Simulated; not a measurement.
The gradient vanishes at this geometry of H6O2Si2.

```xyz
10

Si    -1.1813    -0.4120    -0.1997
Si     1.1547    -0.3861     0.1259
O      1.7527     1.1625    -0.0303
O     -1.9752     0.5196     0.9242
H     -1.4642     0.0602    -1.5817
H     -1.7399    -1.7725    -0.0573
H      1.8067    -1.3109    -0.8371
H      1.5130    -0.7964     1.4989
H      1.7593     1.5321    -0.9191
H     -1.6258     1.4037     1.0763
```
Charge 0, spin multiplicity 1.

A frequency calculation with frozen-core MP2/def2-TZVP, restricted follows. What does it show?

Minimum. Modes (cm⁻¹): 48, 117, 186, 207, 246, 412 (the lowest ones). Another start of this set ends 1.71 eV lower at this level (O[SiH2]O[SiH3]; C1).
